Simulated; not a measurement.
`B[CH2][GeH2][SeH]` + `C[NH][ZnH]` → `B[N](C)[ZnH]` + `[CH3][GeH2][SeH]`  (ligand exchange at a B–C bond)

Program: an electronic-structure code. Geometries: PBE0-D4/def2-TZVP. ΔE: electronic, gas phase. CCSD(T)/CBS is the MP2 limit (def2-TZVPP, def2-QZVPP) plus CCSD(T) − MP2 in def2-TZVPP, frozen cores. DFT in def2-TZVPP. B3LYP here is the variant with VWN-RPA as its local correlation; programs differ in this. For Ge, Se outer-core shells are correlated without core-valence functions, which leaves a few kJ/mol of doubt a bond. Scalar relativity is left out up to krypton. Each species was taken in one conformer, which may not be the lowest.

```csv
level,ΔE (kJ/mol),difference from CCSD(T)/CBS
PBE-D4,-143.3,-0.2
r2SCAN-D4,-145.6,-2.5
PBE0-D4,-143.2,-0.1
B3LYP-D4,-144.8,-1.7
ωB97X-V,-142.9,0.2
ωB97M-V,-144.7,-1.6
B2PLYP,-147.6,-4.5
PBE,-144.5,-1.4
r2SCAN,-145.8,-2.7
PBE0,-144.3,-1.2
B3LYP,-146.8,-3.7
HF/def2-TZVPP,-145.0,-1.9
MP2/def2-TZVPP,-146.9,-3.8
SCS-MP2/def2-TZVPP,-147.2,-4.1
CCSD/def2-TZVPP,-146.8,-3.7
CCSD(T)/def2-TZVPP,-148.5,-5.4
HF/def2-QZVPP,-144.9,-1.8
MP2/def2-QZVPP,-143.7,-0.6
SCS-MP2/def2-QZVPP,-144.4,-1.3
HF/CBS(def2),-144.9,-1.8
MP2/CBS(def2),-141.5,1.6
CCSD/CBS(def2),-141.4,1.7
CCSD(T)/CBS,-143.1,0
```

Largest T1 diagnostic among the species: 0.016.

Wall times of runs on species here (8 to 11 atoms): PBE-D4/def2-TZVPP single point (4 runs), 1.2 to 2.9 s each on 2 to 4 threads; CCSD(T)/def2-TZVPP single point (2 runs), 48 s to 4.7 min each on 4 threads. They ran on various AMD EPYC, Arm Neoverse and Intel Xeon processors (where recorded). Some hosts were shared, so the times are rough. The program was a development build.
